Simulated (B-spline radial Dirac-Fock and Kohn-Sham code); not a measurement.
Calculated with a radial B-spline solver, using relativistic Hartree-Fock (Dirac-Fock) wave functions, averaged over the configuration.

Q: This computed X-ray form factor belongs to an atom or ion in its tabulated ground configuration. Which?

```csv
sin θ/λ (Å⁻¹),f₀
0.09,39.953
0.11,39.458
0.13,38.882
0.28,32.955
0.61,21.546
0.89,16.737
1.58,9.015
1.91,7.021
2.31,5.737
```

A: Ag⁶⁺, with 41 electrons in [Kr] 4d5. f₀ tends to the number of electrons as s goes to zero, which the first rows give only roughly, and the rate of fall reflects the nuclear charge, 47.

Q: This computed X-ray form factor belongs to an atom or ion in its tabulated ground configuration. Which?

```tsv
sin θ/λ (Å⁻¹)	f₀
0.06	8.999
0.21	8.993
0.33	8.983
0.41	8.974
0.5	8.961
0.62	8.941
1.19	8.784
3.48	7.376
5.35	5.790
```

A: Bk⁸⁸⁺, with 9 electrons in [He] 2s2 2p5. f₀ tends to the number of electrons as s goes to zero, which the first rows give only roughly, and the rate of fall reflects the nuclear charge, 97.
